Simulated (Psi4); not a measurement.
F₆Ga₂, singlet, geometry from GFN2-xTB (such geometries of metal compounds can be far from the true shape). Base run: M06-2X/3-21G (Psi4).

Here is a job for Psi4.
```
memory 2 GB

molecule mol {
0 1
  Ga    1.493441   -0.012193    0.004877
  Ga   -1.493441    0.012193   -0.004877
  F     0.009976    1.223662    0.004357
  F     2.246525   -0.023817    1.544930
  F     2.256656   -0.012949   -1.530225
  F    -0.009976   -1.223662   -0.004357
  F    -2.256656    0.012949    1.530225
  F    -2.246525    0.023817   -1.544930
}

set basis 3-21g
set reference rks

energy('m06-2x')
print_variables()
```

The base run was repeated with changes; each row names its change, and settings that it needs were set with it.

| change | E (Eh) | core-seconds (rough) |
|---|---|---|
| base | -4426.91690 | 8 |
| functional = svwn | -4419.65927 | 5 |
| functional = revpbe | -4426.53538 | 6 |
| functional = m11 | -4426.04872 | 10 |
| functional = wb97x-v | -4426.50248 | 80 |
| functional = scan | -4427.23092 | 8 |
| functional = r2scan | -4426.64889 | 9 |
| functional = m06 | -4426.85625 | 9 |
| functional = cam-b3lyp | -4427.15403 | 9 |
| functional = tpssh | -4426.96111 | 10 |
| functional = wb97x | -4427.04295 | 9 |
| functional = hse06 | -4426.07402 | 20 |
| functional = pbe0 | -4426.01637 | 7 |

Absolute energies of different levels of theory aren't comparable as measures of quality.
